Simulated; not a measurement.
```yaml
crystal:
  periodic: [false, false, false]
  atoms:
    - {symbol: C, position_ang: [1.543572, 0.175811, -1.244224]}
    - {symbol: C, position_ang: [0.750174, -0.276547, -0.195630]}
    - {symbol: F, position_ang: [1.191519, -1.297201, 0.659558]}
    - {symbol: C, position_ang: [-0.635985, 0.251366, 0.145920]}
    - {symbol: F, position_ang: [-1.104940, 1.273312, -0.693877]}
    - {symbol: C, position_ang: [-1.480132, -0.159777, 1.184055]}
    - {symbol: F, position_ang: [-2.717485, 0.394381, 1.394821]}
    - {symbol: F, position_ang: [-1.196298, -1.136825, 2.098897]}
    - {symbol: H, position_ang: [1.169012, 1.001556, -1.924092]}
    - {symbol: H, position_ang: [2.567609, -0.279836, -1.422491]}
basis:
  gaussian: {orbitals: def2-TZVP, final_grid: {core_spheres: 1, valence_spheres: 1, degree: 1}}
hamiltonian: {xc: {name: r2SCAN}}
scf: {lower_state_search: light}
```

```sh
$ dft run in.yaml --threads 8 --pin off --events-out ev --progress --plain --max-ram 18278MiB
```

Shortened log:

```
Functional definition: r2SCAN
1432 factors; their error is unknown
mean field evaluation 1: about -15038.0568 eV, gradient 5.7e1 eV
mean field evaluation 2: about -15022.2993 eV, gradient 8.7e1 eV
mean field evaluation 4: about -15044.8874 eV, gradient 6.4e0 eV
mean field evaluation 8: about -15044.9645 eV, gradient 1.4e-1 eV
mean field evaluation 32: about -15424.4388 eV, gradient 1.4e0 eV
a density is far from that of the atoms, so the factors are made again for it
2695 factors; integrals over basis functions are off by at most 3.9e-5 eV
mean field -15428.49383000 eV, -566.9866904438 hartree, gradient 5.5e-5 eV, S^2 0.000000; 0 other end points of the search recorded, 0 dependent functions left out
reference -15428.49386415 eV, -566.9866916987 hartree; 31, 31 occupied and 229, 229 virtual orbitals, 2695 factors
Total energy: -15428.49386415 eV, -566.9866916987 hartree
```

Q: What is wrong with this run?

A: The integration grid is far too coarse. The calculation finished and met its thresholds. The result belongs to that input, not to the molecule as meant.
